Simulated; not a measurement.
Gas-phase electronic energies from the program, PBE0-D4/def2-TZVP geometries. CCSD(T)/CBS is the MP2 limit (def2-TZVPP, def2-QZVPP) plus CCSD(T) − MP2 in def2-TZVPP, frozen cores. Functionals use def2-TZVPP. B3LYP here is the variant with VWN-RPA as its local correlation; programs differ in this. For Ge outer-core shells are correlated without core-valence functions, which leaves a few kJ/mol of doubt a bond. Scalar relativity is left out up to krypton. Each species was taken in one conformer, which may not be the lowest. Close contacts that the SMILES don't draw, and that count in the energies: S···B 2.11 Å in `BCS[SiH](F)Cl`.

`BCS[SiH](F)Cl` + `[F][GeH2][SiH2][SiH3]` → `F[SiH](Cl)[SiH2][SiH3]` + `BC[S][GeH2][F]`  (redistribution)

`BCS[SiH](F)Cl`:

Z-matrix (Å, degrees):
```
B
S 1 2.110
C 1 1.549 2 58.7
H 1 1.203 2 107.5 3 112.6
H 1 1.193 2 108.8 3 -115.6
Si 2 2.140 1 90.3 3 -108.0
H 3 1.085 1 122.6 2 105.7
H 3 1.087 1 120.1 2 -100.1
F 6 1.589 2 104.6 1 -172.8
Cl 6 2.031 2 112.0 1 70.2
H 6 1.468 2 113.7 1 -56.0
```

`[F][GeH2][SiH2][SiH3]`:

Cartesian coordinates in Å:
```
F 0.607 2.042 -1.351
Ge 0.893 1.698 0.345
Si 0.575 -0.654 0.579
Si -1.302 -1.286 -0.665
H 2.314 2.216 0.629
H -0.145 2.541 1.108
H 0.382 -0.945 2.027
H 1.797 -1.363 0.111
H -1.614 -2.721 -0.435
H -2.466 -0.464 -0.241
H -1.040 -1.064 -2.109
```

`F[SiH](Cl)[SiH2][SiH3]`:

```xyz
11

F     2.546    0.344   -0.116
Si    1.637   -0.893    0.327
Cl    2.494   -2.597   -0.419
Si   -0.518   -0.614   -0.533
Si   -1.378    1.460    0.126
H     1.705   -0.977    1.805
H    -1.355   -1.723    0.002
H    -0.455   -0.721   -2.015
H    -0.544    2.550   -0.443
H    -1.353    1.555    1.610
H    -2.780    1.616   -0.345
```

`BC[S][GeH2][F]`:

Z-matrix (Å, degrees):
```
C
S 1 1.819
B 1 1.553 2 114.4
H 1 1.100 2 110.0 3 118.8
H 1 1.096 2 111.1 3 -125.0
Ge 2 2.189 1 99.7 3 -178.1
H 3 1.194 1 122.6 2 6.5
H 3 1.197 1 117.6 2 -174.9
F 6 1.747 2 108.4 1 65.4
H 6 1.536 2 111.9 1 -48.5
H 6 1.532 2 109.8 1 -177.9
```

```csv
level,ΔE (kJ/mol)
PBE-D4,65.0
B3LYP-D4,47.6
ωB97X-V,46.7
B2PLYP,46.9
PBE0,55.8
B3LYP,39.1
CCSD(T)/def2-TZVPP,53.8
MP2/CBS(def2),63.9
```

Question: What does CCSD(T)/CBS give? (An estimate is asked.)

Answer: the program gave: +54.3 kJ/mol. The listed levels differ from it by 10.7, -6.7, -7.6, -7.4, 1.5, -15.2, -0.5, 9.6 kJ/mol.

Largest T1 diagnostic among the species: 0.013.

The D4 term adds +8.5 kJ/mol with B3LYP and +4.3 kJ/mol with PBE0; it sums over pairs of atoms, weighted by their polarisabilities, and B3LYP, whose exchange is more repulsive, gets the larger term. In def2-TZVPP, CCSD(T) changes the Hartree–Fock value by +47.9 kJ/mol (the triples alone add +8.2 kJ/mol) and MP2 changes it by +57.4 kJ/mol. From PBE to PBE0 (25 % exact exchange), in def2-TZVPP and without D4, ΔE moves by −4.1 kJ/mol.

CCSD(T)/CBS has its own doubt, a few kJ/mol and more with outer-core shells, so smaller differences from it don't rank the levels.

Wall times of runs on species here (11 atoms): PBE-D4/def2-TZVPP single point (4 runs), 1.1 to 4.1 s each; PBE0-D4/def2-TZVPP single point (4 runs), 1.4 to 6 s each; wB97X-V/def2-TZVPP single point (4 runs), 2.9 to 13 s each; MP2/def2-QZVPP single point (4 runs), 8.5 to 35 s each; CCSD(T)/def2-TZVPP single point (4 runs), 55 s to 6.4 min each; PBE0-D4/def2-TZVP vibrational analysis, 4.2 min. They ran on 4 threads of various AMD EPYC and Arm Neoverse processors. The hosts were shared, and the program was a development build.
